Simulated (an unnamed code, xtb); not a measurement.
## Relative energy of two isomers of C2H6BF

Structure X: `CCBF`, a singlet. Structure Y: `CB(C)F`, a singlet. Both are isolated molecules in the gas phase, relaxed with PBE0-D3(BJ)/pcseg-1, each in the lowest conformer that the search found.

X (Å):

```
atom    x (Å)    y (Å)    z (Å)
   C   0.6942  -0.2409  -0.8671
   C  -0.7109   0.1835  -0.4654
   B  -0.8454   1.2425   0.6657
   F   0.2407   1.7485   1.2493
   H   1.2382  -0.6762  -0.0202
   H   0.6793  -0.9879  -1.6698
   H   1.2844   0.6129  -1.2207
   H  -1.3191  -0.6839  -0.1539
   H  -1.2741   0.5777  -1.3296
   H  -1.9050   1.6540   1.0671
```

Y (Å):

```xyz
10

C    -0.6607    0.9096   -1.8579
C     0.7016   -1.4033   -2.5539
B    -0.4995   -0.6420   -1.9100
F    -1.4728   -1.3839   -1.3560
H     0.2989    1.4404   -1.8517
H    -1.2747    1.2483   -1.0150
H    -1.1814    1.2248   -2.7769
H     1.4512   -1.5779   -1.7649
H     0.4204   -2.3901   -2.9412
H     1.2063   -0.8294   -3.3399
```

Runs give these differences E(Y) − E(X): GFN2-xTB −0.1 kcal/mol; HF/STO-3G −12.1 kcal/mol (at GFN2-xTB geometries); r2SCAN-D4/def2-SVP −16.1 kcal/mol (at GFN2-xTB geometries).

**Question.** Estimate E(Y) − E(X) at the level CCSD(T)/def2-TZVP.

**Answer.** Calculated at CCSD(T)/def2-TZVP: E(Y) − E(X) = −14.7 kcal/mol, so structure Y lies lower.

Level by level:

| level | geometry | E(Y) − E(X) (kcal/mol) | departure from the last row (kcal/mol) | job, with rough time for the two |
| --- | --- | --- | --- | --- |
| GFN2-xTB | GFN2-xTB | −0.1 | +14.6 | optimisation |
| HF/STO-3G | GFN2-xTB | −12.1 | +2.6 | single point, 0.16 s |
| r2SCAN-D4/def2-SVP | GFN2-xTB | −16.1 | −1.4 | single point, 2.1 s |
| PBE0-D3(BJ)/pcseg-1 | PBE0-D3(BJ)/pcseg-1 | −15.4 | −0.7 | optimisation, 41 s |
| HF/def2-TZVP | PBE0-D3(BJ)/pcseg-1 | −14.1 | +0.6 | part of the CCSD(T) run |
| MP2/def2-TZVP | PBE0-D3(BJ)/pcseg-1 | −14.9 | −0.2 | part of the CCSD(T) run |
| CCSD(T)/def2-TZVP | PBE0-D3(BJ)/pcseg-1 | −14.7 |  | single point, 52 s |

As drawn, Y has 1 C–B, 1 C–H in place of 1 C–C, 1 B–H.

GFN2-xTB finds them nearly level. The largest departure from CCSD(T)/def2-TZVP is that of GFN2-xTB, 14.6 kcal/mol.

With harmonic frequencies from PBE0-D3(BJ)/pcseg-1 (ideal gas, rigid rotor, one conformer each, 1000 K, 1 atm): on the last row, ΔE + ΔZPE = −15.3 kcal/mol. A mode under 50 cm⁻¹ makes harmonic enthalpies and free energies unreliable, so none is given.

The correlated steps freeze 4 core orbitals. Run with the unnamed code, xtb 6.7.1; the last row on 2 threads of Arm Neoverse V2 on a shared host.
